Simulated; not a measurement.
The numbers below are computed, except where a source is named.
Rf3+, 101 electrons, occupied as [Rn] 5f14 7s1.

Level of theory: non-relativistic Kohn-Sham, BLYP, spin-polarised, spherical densities, point nucleus; open shells are filled with parallel spins first (spin-orbit coupling, left out, can overturn this in heavy ions); relativity is left out, which matters for an element this heavy (a radial shooting solver on a logarithmic mesh with Libxc functionals).

Energy parts (hartree):
| part | energy |
|---|---|
| total | -34341.0234 |
| kinetic | 34336.0055 |
| electron-nucleus | -81387.8890 |
| Hartree | 13244.2038 |
| exchange-correlation | -533.3436 |

Orbitals (lengths in bohr, moments of r in powers of bohr; r(max) is where P^2 peaks):
\begin{tabular}{lrrrrrr}
orbital & occ. & eigenvalue (hartree) & r(max) & <r> & <1/r> & <r^4> \\ \hline
1s up & 1 & -4763.509 & 0.009651 & 0.01453 & 103.4 & 1.998e-07 \\
1s down & 1 & -4763.508 & 0.009651 & 0.01453 & 103.4 & 1.998e-07 \\
2s up & 1 & -847.6755 & 0.05204 & 0.06052 & 24.66 & 0.00003064 \\
2s down & 1 & -847.6752 & 0.05204 & 0.06052 & 24.66 & 0.00003064 \\
2p up & 3 & -823.5965 & 0.04021 & 0.05096 & 24.71 & 0.00001885 \\
2p down & 3 & -823.5962 & 0.04021 & 0.05096 & 24.71 & 0.00001885 \\
3s up & 1 & -222.9513 & 0.1396 & 0.1493 & 9.817 & 0.0009483 \\
3s down & 1 & -222.9511 & 0.1396 & 0.1493 & 9.817 & 0.0009483 \\
3p up & 3 & -210.8354 & 0.1304 & 0.1411 & 9.791 & 0.0008121 \\
3p down & 3 & -210.8352 & 0.1304 & 0.1411 & 9.791 & 0.0008121 \\
3d up & 5 & -188.1793 & 0.1011 & 0.1216 & 9.758 & 0.0005047 \\
3d down & 5 & -188.1791 & 0.1011 & 0.1216 & 9.758 & 0.0005047 \\
4s up & 1 & -60.52450 & 0.2996 & 0.3117 & 4.557 & 0.01675 \\
4s down & 1 & -60.52411 & 0.2996 & 0.3117 & 4.557 & 0.01675 \\
4p up & 3 & -54.68328 & 0.2953 & 0.3092 & 4.489 & 0.01678 \\
4p down & 3 & -54.68289 & 0.2953 & 0.3092 & 4.489 & 0.01678 \\
4d up & 5 & -43.72202 & 0.2813 & 0.3015 & 4.357 & 0.01633 \\
4d down & 5 & -43.72163 & 0.2813 & 0.3015 & 4.357 & 0.01633 \\
4f up & 7 & -28.33690 & 0.2330 & 0.2813 & 4.162 & 0.01410 \\
4f down & 7 & -28.33655 & 0.2330 & 0.2813 & 4.162 & 0.01410 \\
5s up & 1 & -14.25514 & 0.5966 & 0.6230 & 2.195 & 0.2613 \\
5s down & 1 & -14.25443 & 0.5966 & 0.6230 & 2.195 & 0.2612 \\
5p up & 3 & -11.81393 & 0.6088 & 0.6425 & 2.108 & 0.3032 \\
5p down & 3 & -11.81318 & 0.6089 & 0.6425 & 2.108 & 0.3031 \\
5d up & 5 & -7.44073 & 0.6373 & 0.6931 & 1.915 & 0.4408 \\
5d down & 5 & -7.43980 & 0.6373 & 0.6930 & 1.915 & 0.4406 \\
5f up & 7 & -2.12621 & 0.7158 & 0.8783 & 1.488 & 1.532 \\
5f down & 7 & -2.12461 & 0.7157 & 0.8779 & 1.488 & 1.525 \\
6s up & 1 & -2.80889 & 1.266 & 1.388 & 0.9285 & 6.582 \\
6s down & 1 & -2.80560 & 1.266 & 1.387 & 0.9291 & 6.545 \\
6p up & 3 & -2.10509 & 1.371 & 1.537 & 0.8319 & 10.27 \\
6p down & 3 & -2.10074 & 1.371 & 1.534 & 0.8333 & 10.15 \\
7s up & 1 & -0.88751 & 2.939 & 3.147 & 0.3977 & 165.8 \\
7s down & 0 & -0.86325 & 2.921 & 3.140 & 0.3994 & 165.5 \\
\end{tabular}

The highest occupied level is 7s up at -24.150 eV. The spin density at the nucleus is 24.88 e/bohr^3 (1s 0.04, 2s 0.01, 3s 0.01, 4s 0.00, 5s 0.00, 6s -0.16, 7s 24.97). The density falls to 0.001 e/bohr^3 at r = 4.13 bohr.

The calculation behind this took 0.38 s of wall time on one thread of Arm Neoverse N1. The host was shared, so the time is rough.
